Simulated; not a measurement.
Mc I, 115 electrons, occupied as [Rn] 5f14 6d10 7s1 7p3 7d1 (a chosen configuration; the ground configuration is not known). Calculated with a radial shooting solver on a logarithmic mesh with Libxc functionals: scalar-relativistic Kohn-Sham, TASK exchange with Perdew-Wang LDA correlation, spin-polarised, spherical densities, finite nucleus; open shells are filled with parallel spins first (spin-orbit coupling, left out, can overturn this in heavy ions); meta-GGA in the generalised Kohn-Sham scheme; Fermi nuclear charge, rms radius 6.1 fm (estimated from 0.836 A^(1/3) + 0.57 fm).

X-ray form factor f0, the Fourier transform of the density (f0(0) = 115):

sin(theta)/lambda (1/angstrom),f0 (electrons)
0.05,112.568
0.1,108.810
0.15,103.781
0.2,98.393
0.25,93.091
0.3,88.027
0.4,78.817
0.5,70.949
0.6,64.328
0.8,53.912
1,46.108
1.25,38.918
1.5,33.668
2,25.935

The run behind this took 0.73 s on one thread (processor not recorded).
